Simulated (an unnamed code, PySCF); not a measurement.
Energy difference 4 R1 → 2 P1 + P2, each structure at its B3LYP-D3(BJ)/def2-SVP stationary point, reached from a drawn start (curvature not checked).
R1, AlBr2 (SMILES [Br][Al][Br]) (charge 0, multiplicity 2):
```xyz
3

Al     0.004     0.005    -0.763
Br     1.974    -0.006     0.391
Br    -1.977     0.001     0.372
```
P1: AlBr (SMILES [Al][Br]), charge 0, multiplicity 1.
P2: Al2Br6 (SMILES [Br][Al-]1([Br])[Br+][Al-]([Br])([Br])[Br+]1), charge 0, multiplicity 1.

P less R. No zero-point or thermal terms; singlets are restricted closed shells; open shells are unrestricted; no spin–orbit coupling.

Cores are frozen in the correlated methods. In cc and def2 sets filled d and f shells under p-block atoms count as core.

Run with the unnamed code (Gaussian orbitals); PySCF for the D3/D4 terms. No computed number here is a measurement.

PBE/def2-TZVPP gives -95.96 kcal/mol for the reaction energy.

How do the other levels lie against it? Give each less PBE: PBE-D3(BJ)/def2-TZVPP, r2SCAN/def2-TZVPP, PBE0/def2-TZVPP, wB97M-V/def2-TZVPP, MP2/def2-QZVPP, CCSD(T)/def2-TZVPP.

PBE-D3(BJ)/def2-TZVPP -5.90; r2SCAN/def2-TZVPP 3.14; PBE0/def2-TZVPP -2.62; wB97M-V/def2-TZVPP -27.81; MP2/def2-QZVPP -17.71; CCSD(T)/def2-TZVPP -18.39 kcal/mol. 1 of 6 lie above PBE; the widest gap is to wB97M-V/def2-TZVPP.

The unnamed code is a program for electronic structure.
